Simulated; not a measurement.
`C=N[Si](N)(N)F` + `CF` → `N[Si](N)(F)CF` + `C=N`  (formal exchange of groups at the Si–N bond)

Calculated with an electronic-structure code (gas phase, PBE0-D4/def2-TZVP geometries, no zero-point term in ΔE). CCSD(T)/CBS adds triple-zeta CCSD(T) − MP2 to the extrapolated MP2 energy (def2 sets, frozen cores). This one scheme is used for every species. Functionals use def2-TZVPP. B3LYP here is the variant with VWN-RPA as its local correlation; programs differ in this. Each species was taken in one conformer, which may not be the lowest.

| level | ΔE (kcal/mol) | difference from CCSD(T)/CBS |
| --- | --- | --- |
| PBE-D4 | 14.1 | -1.7 |
| r2SCAN-D4 | 15.9 | 0.1 |
| PBE0-D4 | 15.3 | -0.5 |
| B3LYP-D4 | 16.1 | 0.3 |
| ωB97X-V | 15.3 | -0.5 |
| ωB97M-V | 15.3 | -0.5 |
| B2PLYP | 16.3 | 0.5 |
| PBE | 13.9 | -1.9 |
| r2SCAN | 15.8 | 0.0 |
| PBE0 | 15.0 | -0.8 |
| B3LYP | 15.7 | -0.1 |
| HF/def2-TZVPP | 18.7 | 2.9 |
| MP2/def2-TZVPP | 17.1 | 1.3 |
| SCS-MP2/def2-TZVPP | 16.9 | 1.1 |
| CCSD/def2-TZVPP | 15.9 | 0.1 |
| CCSD(T)/def2-TZVPP | 15.7 | -0.1 |
| HF/def2-QZVPP | 19.0 | 3.2 |
| MP2/def2-QZVPP | 17.2 | 1.4 |
| SCS-MP2/def2-QZVPP | 17.0 | 1.2 |
| HF/CBS(def2) | 19.0 | 3.2 |
| MP2/CBS(def2) | 17.1 | 1.3 |
| CCSD/CBS(def2) | 16.0 | 0.2 |
| CCSD(T)/CBS | 15.8 | 0 |

Largest T1 diagnostic among the species: 0.012.

From PBE to PBE0 (25 % exact exchange), in def2-TZVPP and without D4, ΔE moves by +1.2 kcal/mol. In def2-TZVPP, CCSD(T) changes the Hartree–Fock value by −3.0 kcal/mol (the triples alone add −0.2 kcal/mol) and MP2 changes it by −1.7 kcal/mol.

CCSD(T)/CBS has its own doubt, a few kJ/mol and more with outer-core shells, so smaller differences from it don't rank the levels.

Wall-clock times of runs on species here (5 to 12 atoms): PBE0-D4/def2-TZVPP single point (4 runs), 0.55 to 14 s each; B97M-V/def2-TZVPP single point (3 runs), 2.6 to 18 s each; PBE0-D4/def2-TZVP vibrational analysis (3 runs), 7.5 s to 5.9 min each; CCSD(T)/def2-TZVPP single point (4 runs), 1.5 s to 8.4 min each. They ran on 2 to 4 threads of various Arm Neoverse and Intel Xeon processors (where recorded). Some hosts were shared, so the times are rough. The program was a development build.
